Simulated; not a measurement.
Cd IV, 45 electrons, occupied as [Kr] 4d9.

Method: Dirac Kohn-Sham, LDA (Slater exchange, Perdew-Wang correlation), spin-unpolarised, spherical densities, finite nucleus; open shells are shared between the two j in proportion to 2j + 1; Fermi nuclear charge, rms radius 4.6087 fm; computed with a radial shooting solver on a logarithmic mesh with Libxc functionals.

Energy parts (eV):
part                       energy
total                 -152069.767
kinetic                159415.737
electron-nucleus      -367487.306
Hartree                 60042.217
exchange-correlation    -4040.415

Orbitals (lengths in bohr, moments of r in powers of bohr):
| orbital | occ. | eigenvalue (eV) | <r^2> | <1/r> | small-component weight |
|---|---|---|---|---|---|
| 1s1/2 | 2 | -26512.15 | 0.001252 | 50.59 | 3.09e-02 |
| 2s1/2 | 2 | -3966.813 | 0.02041 | 11.68 | 6.50e-03 |
| 2p1/2 | 2 | -3697.691 | 0.01521 | 11.67 | 6.52e-03 |
| 2p3/2 | 4 | -3505.514 | 0.01653 | 10.93 | 6.25e-03 |
| 3s1/2 | 2 | -768.2494 | 0.1473 | 4.098 | 1.84e-03 |
| 3p1/2 | 2 | -660.2279 | 0.1423 | 4.008 | 1.79e-03 |
| 3p3/2 | 4 | -625.9016 | 0.1513 | 3.828 | 1.72e-03 |
| 3d3/2 | 4 | -433.9413 | 0.1320 | 3.670 | 1.60e-03 |
| 3d5/2 | 6 | -426.9573 | 0.1346 | 3.624 | 1.58e-03 |
| 4s1/2 | 2 | -141.3425 | 0.8680 | 1.592 | 4.85e-04 |
| 4p1/2 | 2 | -106.4389 | 0.9930 | 1.474 | 4.28e-04 |
| 4p3/2 | 4 | -100.4547 | 1.058 | 1.416 | 4.05e-04 |
| 4d3/2 | 3.6 | -46.5185 | 1.678 | 1.121 | 2.68e-04 |
| 4d5/2 | 5.4 | -45.7382 | 1.717 | 1.106 | 2.63e-04 |

The highest occupied level is 4d5/2 at -45.738 eV. For comparison, the ionisation energy in NIST's Atomic Spectra Database is 51 eV (theoretical). In exact Kohn-Sham theory the highest level is minus the ionisation energy, but local and semilocal functionals leave it too shallow, through self-interaction and a potential that decays too fast; potentials with the right tail come closer. The electron density at the nucleus is 1.588e+05 e/bohr^3.

Beside tabulated values, note that spin-unpolarised runs miss the spin-polarisation part of the exchange energy of open shells.

The run behind this took 0.14 s (wall time) on one thread (processor not recorded).
